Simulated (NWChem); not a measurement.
|  | SMILES | formula | geometry optimised at |
|---|---|---|---|
| A | [Mg]([NH2])[SH] | MgNH3S | PBE0/def2-SVP |
| B | [CH3][Ge][I] | CH3GeI, singlet | PBE0/def2-SVP |
| C | N[Te]S | NH3TeS | PBE0/def2-SVP |
| D | [NH2][Be][SH] | BeNH3S | PBE0/def2-SVP |

Q: Rank by static isotropic polarisability, lowest first, as NWChem gives it at B3LYP/def2-SVPD; def2 core potentials past Kr. Flexible species stand in one conformer each, which need not be the lowest.

A: D (47.6 bohr³), A (58.8 bohr³), C (75.5 bohr³), B (87.1 bohr³)
